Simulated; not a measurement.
Reaction: H2Se (SMILES [SeH2]) → H2Se+ (parent SMILES [SeH2], doublet) + e-
Each species at its own B3LYP-D3(BJ)/def2-TZVP minimum.

Property: adiabatic ionisation energy (0 K, harmonic B3LYP-D3(BJ) zero-point energies), in eV. UHF or UKS for unpaired electrons; spin-orbit terms are left out. Cores are frozen in correlated methods (noble-gas shells, and filled d and f shells in the p block). No relativity. CBS(X,Y): correlation extrapolated as X^-3, Hartree-Fock from the larger set (Q,5: extrapolated as (X+1)exp(-9√X)). A bracket is a step between two methods taken in the basis named. The spin of H2Se+ (parent SMILES [SeH2], doublet) was assumed, and the state is the lowest solution found for it.

CCSD(T)/CBS(cc-pVQZ,cc-pV5Z) + [CCSDT(Q) - CCSD(T)]/cc-pV5Z + [CCSDTQ - CCSDT(Q)]/cc-pVTZ gives 9.88 eV.

What does PBE/def2-TZVPD give here, and how do the other levels compare?

PBE gives 9.76 eV, 0.12 eV below it. Differences of the others: r2SCAN/def2-TZVPD -0.11; wB97M-V/def2-TZVPD -0.10; CCSD(T)/CBS(cc-pVQZ,cc-pV5Z) 0.00 eV. Nearer than PBE: r2SCAN/def2-TZVPD, wB97M-V/def2-TZVPD, CCSD(T)/CBS(cc-pVQZ,cc-pV5Z).
